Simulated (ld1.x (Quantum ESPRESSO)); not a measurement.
**Fe (Z = 26): ultrasoft pseudisation with PBE, fully relativistic reference atom.**

ld1.x (Quantum ESPRESSO) 7.5 input, shortened:

```
&input
   title='Fe', zed=26., rel=2, dft='PBE', iswitch=3,
   config='[Ar] 3d6 4s2 4p0', rel_dist='average'
 /
 &inputp
   pseudotype=3, tm=.true., lloc=-1, rcloc=1.25,
   nlcc=.false.,
   which_augfun='PSQ', rmatch_augfun_nc=.true.
 /
6
4S  1  0   2.00   0.00  2.10  2.50  0.0
4S  1  0   0.00   0.35  2.10  2.50  0.0
3P  2  1   6.00   0.00  1.20  1.55  0.0
4P  3  1   0.00   0.00  1.20  1.55  0.0
3D  3  2   6.00   0.00  0.85  1.10  0.0
3D  3  2   0.00   4.20  0.85  1.10  0.0
 &test
   configts(1)='3p6 3d6 4s2 4p0'
 /
```

Open shells are filled in proportion to 2j + 1 (rel_dist='average').

All-electron outer shells of the reference configuration (PBE, scalar-relativistic, ld1.x):

| shell | level (eV) | outermost node (bohr) | outermost maximum (bohr) |
| --- | --- | --- | --- |
| 2p | -698.45 | – | 0.18 |
| 3s | -94.02 | 0.33 | 0.70 |
| 3p | -60.04 | 0.30 | 0.72 |
| 3d | -7.50 | – | 0.71 |
| 4s | -5.29 | 1.00 | 2.41 |
| 4p | -1.33 | 1.10 | 3.33 |

What the tests gave:

```
Ghost test                                : ghost state, extra bound levels that the all-electron valence spectrum of the same l lacks: s at -120.2 eV (p1/2, p3/2 not tested); a true bound ghost makes a file unfit for plane-wave use (spherical-Bessel basis up to 400 Ry, 20 bohr box)
Configuration tests                       : test run stopped at test 2 of 7 (negative rho)
Lowest eigenvalue of the overlap operator : -1.93 (p3/2 channel); it is negative, so in a basis up to 400 Ry S is not positive definite and the file is unfit for use
Density cutoff estimated by the generator : 617 Ry
```

Note: ghost state, extra bound levels that the all-electron valence spectrum of the same l lacks: s at -120.2 eV (p1/2, p3/2 not tested). A true bound ghost makes a file unfit for plane-wave use. Its overlap operator is not positive definite in a basis up to 400 Ry (lowest eigenvalue p1/2 -1.50, p3/2 -1.93), so the file is unfit for use: the generalised eigenproblem breaks down once the basis is large enough, and its test numbers describe a broken file.

Generation and tests took about 2.3 s on one core of a shared server CPU.
